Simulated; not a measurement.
Molecular dynamics of CH$_{6}$AlFSi$_{2}$

Input:

```yaml
crystal:
  periodic: [false, false, false]
  atoms:
    - { symbol: F, position_ang: [2.251508, -2.481477, 0.822165] }
    - { symbol: Al, position_ang: [1.199359, -1.285126, 0.418849] }
    - { symbol: Si, position_ang: [0.288372, 0.600422, 1.371395] }
    - { symbol: C, position_ang: [-0.768917, 0.75204, -0.234269] }
    - { symbol: Si, position_ang: [-0.14618, -0.691898, -1.350806] }
    - { symbol: H, position_ang: [-0.568478, 0.548457, 2.556835] }
    - { symbol: H, position_ang: [1.111112, 1.797943, 1.546201] }
    - { symbol: H, position_ang: [-1.84422, 0.645377, -0.011924] }
    - { symbol: H, position_ang: [-0.645363, 1.734987, -0.720303] }
    - { symbol: H, position_ang: [0.452807, -0.157295, -2.57431] }
    - { symbol: H, position_ang: [-1.2648, -1.520429, -1.803033] }
basis:
  gaussian: { orbitals: STO-3G }
hamiltonian:
  xc: pbe
md:
  timestep: 2.5
  n_steps: 40
  ensemble: nvt_langevin
  temperature: 1000.0
  initial_velocities: maxwell_boltzmann
  seed: 161952
  friction: 0.01
scf:
  lower_state_search: "off"
```

Launched with:

```bash
$ dft run input.yaml --threads 1 --pin off --max-ram 2048MiB --backend cpu --events-out ev --progress --plain --runs-dir out
```

It starts from a relaxed structure.

Output, in part (one step line in 2, the closing report, with atoms numbered from 0):

```
md step     0: t =     0.00 fs  T =   909.1 K  F+E_penalty+E_count = -25873.71506933 eV  E_kin = 1.292600 eV  (15 SCF iters)
md step     2: t =     5.00 fs  T =   431.8 K  F+E_penalty+E_count = -25872.81962618 eV  E_kin = 0.613971 eV  (18 SCF iters)
md step     4: t =    10.00 fs  T =   377.8 K  F+E_penalty+E_count = -25872.39851771 eV  E_kin = 0.537212 eV  (17 SCF iters)
md step     6: t =    15.00 fs  T =   505.0 K  F+E_penalty+E_count = -25872.63496361 eV  E_kin = 0.718044 eV  (17 SCF iters)
md step     8: t =    20.00 fs  T =   603.2 K  F+E_penalty+E_count = -25872.89136020 eV  E_kin = 0.857736 eV  (17 SCF iters)
md step    10: t =    25.00 fs  T =   582.7 K  F+E_penalty+E_count = -25872.85886992 eV  E_kin = 0.828536 eV  (17 SCF iters)
md step    12: t =    30.00 fs  T =   708.3 K  F+E_penalty+E_count = -25872.77632560 eV  E_kin = 1.007139 eV  (18 SCF iters)
md step    14: t =    35.00 fs  T =   459.5 K  F+E_penalty+E_count = -25872.23982394 eV  E_kin = 0.653360 eV  (17 SCF iters)
md step    16: t =    40.00 fs  T =   715.6 K  F+E_penalty+E_count = -25872.56340064 eV  E_kin = 1.017464 eV  (18 SCF iters)
md step    18: t =    45.00 fs  T =   956.4 K  F+E_penalty+E_count = -25872.65064896 eV  E_kin = 1.359855 eV  (18 SCF iters)
md step    20: t =    50.00 fs  T =   759.7 K  F+E_penalty+E_count = -25872.51226579 eV  E_kin = 1.080183 eV  (17 SCF iters)
md step    22: t =    55.00 fs  T =   755.7 K  F+E_penalty+E_count = -25872.46827619 eV  E_kin = 1.074463 eV  (18 SCF iters)
md step    24: t =    60.00 fs  T =   824.8 K  F+E_penalty+E_count = -25872.58004377 eV  E_kin = 1.172742 eV  (18 SCF iters)
md step    26: t =    65.00 fs  T =   503.9 K  F+E_penalty+E_count = -25872.15872425 eV  E_kin = 0.716425 eV  (18 SCF iters)
md step    28: t =    70.00 fs  T =   749.3 K  F+E_penalty+E_count = -25872.51731783 eV  E_kin = 1.065329 eV  (18 SCF iters)
md step    30: t =    75.00 fs  T =   817.3 K  F+E_penalty+E_count = -25872.56392824 eV  E_kin = 1.162145 eV  (18 SCF iters)
md step    32: t =    80.00 fs  T =   569.7 K  F+E_penalty+E_count = -25872.15149616 eV  E_kin = 0.809997 eV  (17 SCF iters)
md step    34: t =    85.00 fs  T =   881.2 K  F+E_penalty+E_count = -25872.23121945 eV  E_kin = 1.252873 eV  (18 SCF iters)
md step    36: t =    90.00 fs  T =   804.1 K  F+E_penalty+E_count = -25872.40346251 eV  E_kin = 1.143348 eV  (17 SCF iters)
md step    38: t =    95.00 fs  T =   707.7 K  F+E_penalty+E_count = -25872.44081950 eV  E_kin = 1.006206 eV  (18 SCF iters)
md step    40: t =   100.00 fs  T =   830.4 K  F+E_penalty+E_count = -25872.77824706 eV  E_kin = 1.180720 eV  (18 SCF iters)
Total energy: -25872.77826978 eV, -950.8070642156 hartree
Atom 0 at     2.094208    -2.582240     1.132033 Å, force    -0.266110     0.158348    -0.611711 eV/Å
Atom 1 at     1.216837    -1.400076     0.363428 Å, force     0.720013    -0.222278     0.774774 eV/Å
Atom 2 at     0.403787     0.557484     1.194430 Å, force    -0.610267    -2.627995    -1.170672 eV/Å
Atom 3 at    -0.688668     0.683732    -0.367938 Å, force     1.882706     1.755080    -0.661921 eV/Å
Atom 4 at    -0.336688    -0.983940    -1.238620 Å, force    -0.052806     1.015592    -0.656831 eV/Å
Atom 5 at    -0.374367    -0.061556     2.247094 Å, force    -0.307016     0.910676     0.854546 eV/Å
Atom 6 at     1.263443     1.619994     1.389916 Å, force     0.864084     1.976047     1.034957 eV/Å
Atom 7 at    -1.741693     0.802538    -0.173618 Å, force    -0.962005     0.057398     0.349551 eV/Å
Atom 8 at    -0.389819     1.617377    -0.961074 Å, force    -0.239987    -1.287687     0.591006 eV/Å
Atom 9 at    -0.195267    -0.696035    -2.655263 Å, force     0.199159    -0.244186    -0.361321 eV/Å
Atom 10 at    -1.665932    -1.417743    -1.089866 Å, force    -1.227771    -1.490994    -0.142378 eV/Å
Dipole moment:     0.393508    -0.229631     0.084480 e Å
```

The run went to its last step. The mean temperature of the second half is 26 % below the set value. A step of 2.5 fs is long for free X–H stretches (periods near 10 fs) and can bias their spread and the temperature. A run of 0.1 ps of so small a system gives no equilibrium averages. Limits of this set-up: minimal basis.

The same pairs are bonded in the first frame and the last. Pairs count as bonded within 1.25 times the sum of covalent radii (0.12 Å more for H–H).

Last frame:

```xyz
11
Properties=species:S:1:pos:R:3
F 2.094 -2.582 1.132
Al 1.217 -1.400 0.363
Si 0.404 0.557 1.194
C -0.689 0.684 -0.368
Si -0.337 -0.984 -1.239
H -0.374 -0.062 2.247
H 1.263 1.620 1.390
H -1.742 0.802 -0.174
H -0.390 1.617 -0.961
H -0.195 -0.696 -2.655
H -1.666 -1.418 -1.090
```

Time of the run: 62 s on 1 thread of Arm Neoverse V2 (shared host), peak memory 0.084 GiB.
